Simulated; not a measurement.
Computed with an electronic-structure code on PBE0-D4/def2-TZVP structures; ΔE is electronic, products minus reactants. CCSD(T)/CBS adds triple-zeta CCSD(T) − MP2 to the extrapolated MP2 energy (def2 sets, frozen cores). For Ti outer-core shells are correlated without core-valence functions, which leaves a few kJ/mol of doubt a bond. Scalar relativity is left out up to krypton. One conformer a species, not always the lowest.

`C[S][Ti]([Cl])([Cl])[Cl]` + `CC(=N)Cl` → `C/N=C(/C)Cl` + `[SH][Ti]([Cl])([Cl])[Cl]`  (substitution at a C–S bond)

```tsv
species	CCSD(T)/CBS(def2) energy (Eh)
`C[S][Ti]([Cl])([Cl])[Cl]`	-2666.12638
`CC(=N)Cl`	-592.98219
`C/N=C(/C)Cl`	-632.23577
`[SH][Ti]([Cl])([Cl])[Cl]`	-2626.86635
```

**Question.** Work out ΔE.

**Answer.** ΔE = (-632.23577) + (-2626.86635) − (-2666.12638) − (-592.98219) = 0.00645 Eh = +16.9 kJ/mol.

**Question.** What do rigid-rotor, harmonic-oscillator terms from PBE0-D4/def2-TZVP frequencies (298.15 K, 1 bar) make of the CCSD(T)/CBS value? (An estimate is asked.)

**Answer.** The program gave: ΔZPE = -6.6 kJ/mol, ΔH = +10.3 kJ/mol, ΔS = -7 J/(mol·K), ΔG = +12.5 kJ/mol. Modes under 50 cm⁻¹ make the entropy rough.

Largest T1 diagnostic among the species: 0.026, so the coupled-cluster value is less sure than usual.

The D4 term adds +3.3 kJ/mol with B3LYP and +1.9 kJ/mol with PBE0; it sums over pairs of atoms, weighted by their polarisabilities, and B3LYP, whose exchange is more repulsive, gets the larger term. Leaving LDA and LC-ωPBE aside and taking each functional with its dispersion term where it has one, the values, not all of them listed here, spread over 4.9 kJ/mol, from CAM-B3LYP-D4 to revPBE-D4. LDA lies −8.3 kJ/mol from PBE without D4.

B3LYP here is the variant with VWN-RPA as its local correlation; programs differ in this.

Wall times of runs on species here (6 to 11 atoms): PBE0-D4/def2-TZVP relaxation (4 runs), 21 to 44 s each; PBE0-D4/def2-TZVP vibrational analysis (4 runs), 80 s to 3.7 min each. They ran on 2 to 8 threads of Arm Neoverse V1 or Arm Neoverse V2 (where recorded). Some hosts were shared, and the program was a development build.
